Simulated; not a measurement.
Computed order of ionisation of selenium. At each step one electron was removed from each of the four highest sub-shells of the ion before, moves of one valence electron (up to charge 6) and the configuration listed by NIST were tried, and the lowest configuration was kept. Calculated with a radial shooting solver on a logarithmic mesh with Libxc functionals: Dirac Kohn-Sham, BLYP, spin-unpolarised, spherical densities, finite nucleus; Fermi nuclear charge, rms radius of each element as measured or else 0.836 A^(1/3) + 0.57 fm. Sub-shells are occupied by j as written (lower j first in brackets).

| species | lowest configuration found | NIST configuration | margin to the next tried (eV) | IE (eV) | NIST IE (eV) | kind |
|---|---|---|---|---|---|---|
| Se | [Ar] 3d10 4s2 4p(1/2: 2, 3/2: 2) | same | - | 10.515 | 9.752 | exp. |
| Se+ | [Ar] 3d10 4s2 4p(1/2: 2, 3/2: 1) | same | 0.447 | 19.996 | 21.20 | exp. |
| Se2+ | [Ar] 3d10 4s2 4p(1/2: 2, 3/2: 0) | same | 0.518 | 31.125 | 31.70 | exp. |
| Se3+ | [Ar] 3d10 4s2 4p(1/2: 1, 3/2: 0) | same | 12.553 | 42.667 | 42.947 | exp. |
| Se4+ | [Ar] 3d10 4s2 | same | 13.218 | 68.787 | 68.3 | semi-emp. |
| Se5+ | [Ar] 3d10 4s1 | same | 13.954 | 83.038 | 81.83 | exp. |
| Se6+ | [Ar] 3d10 | same | 53.303 | 155.17 | 155.33 | exp. |
| Se7+ | [Ar] 3d(3/2: 4, 5/2: 5) | same | 0.981 | 188.05 | 184 | theory |
| Se8+ | [Ar] 3d(3/2: 4, 5/2: 4) | same | 1.041 | 222.90 | 219 | theory |
| Se9+ | [Ar] 3d(3/2: 4, 5/2: 3) | same | 1.105 | 259.61 | 255 | theory |
| Se10+ | [Ar] 3d(3/2: 4, 5/2: 2) | same | 1.171 | 298.13 | 291 | theory |
| Se11+ | [Ar] 3d(3/2: 4, 5/2: 1) | same | 1.241 | 338.39 | 343 | theory |
| Se12+ | [Ar] 3d(3/2: 4, 5/2: 0) | same | 1.313 | 381.73 | 383 | theory |
| Se13+ | [Ar] 3d(3/2: 3, 5/2: 0) | same | 93.942 | 425.48 | 426 | theory |

Reference values: NIST Atomic Spectra Database (exp. = measured, semi-emp. = semi-empirical, theory = theoretical value adopted there). Spin polarisation and multiplet splitting are left out, so open shells lie too high by an amount that depends on their filling.

Beside tabulated values, note that spin-unpolarised runs miss the spin-polarisation part of the exchange energy of open shells.

Time and hardware: 15 timed runs behind this took 0.05 to 2.5 s of wall time each (median 0.06 s), on one thread (processor not recorded).
